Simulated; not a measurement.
Task: The mean radii <r> (bohr) of the occupied orbitals of an atom or ion are listed with their occupations. All-electron calculation, scalar-relativistic Kohn-Sham, PBEsol, spin-polarised, spherical densities, point nucleus. Program: a radial shooting solver on a logarithmic mesh with Libxc functionals.

| orbital | occ. | <r> |
|---|---|---|
| 1s up | 1 | 0.01320 |
| 1s down | 1 | 0.01320 |
| 2s up | 1 | 0.05543 |
| 2s down | 1 | 0.05543 |
| 2p up | 3 | 0.05200 |
| 2p down | 3 | 0.05200 |
| 3s up | 1 | 0.1431 |
| 3s down | 1 | 0.1431 |
| 3p up | 3 | 0.1479 |
| 3p down | 3 | 0.1479 |
| 3d up | 5 | 0.1347 |
| 3d down | 5 | 0.1347 |
| 4s up | 1 | 0.3092 |
| 4s down | 1 | 0.3092 |
| 4p up | 3 | 0.3342 |
| 4p down | 3 | 0.3342 |
| 4d up | 5 | 0.3463 |
| 4d down | 5 | 0.3462 |
| 4f up | 7 | 0.3405 |
| 4f down | 7 | 0.3404 |
| 5s up | 1 | 0.6393 |
| 5s down | 1 | 0.6379 |
| 5p up | 3 | 0.7214 |
| 5p down | 3 | 0.7193 |
| 5d up | 5 | 0.8427 |
| 5d down | 5 | 0.8392 |
| 6s up | 1 | 1.384 |
| 6s down | 1 | 1.392 |
| 6p up | 3 | 1.673 |
| 6p down | 2 | 1.695 |
| 5f up | 5 | 1.253 |
| 7p up | 1 | 3.760 |

Name the element and its charge. Open shells, if any, are filled with parallel spins first.

Result: Z = 94, plutonium, charge +3: Pu3+ in [Hg] 5f5 6p5 7p1. The 1s radius gives Z: for a bare nucleus <r> = (2 gamma + 1)/(2Z) with gamma = sqrt(1 - (Z/c)^2), 0.01306 bohr for Z = 94, and screening makes it slightly larger (0.01320 here). The occupations add up to 91, and the charge is Z minus that.

Run time: the calculation behind this took 0.39 s of wall time on one thread (processor not recorded).
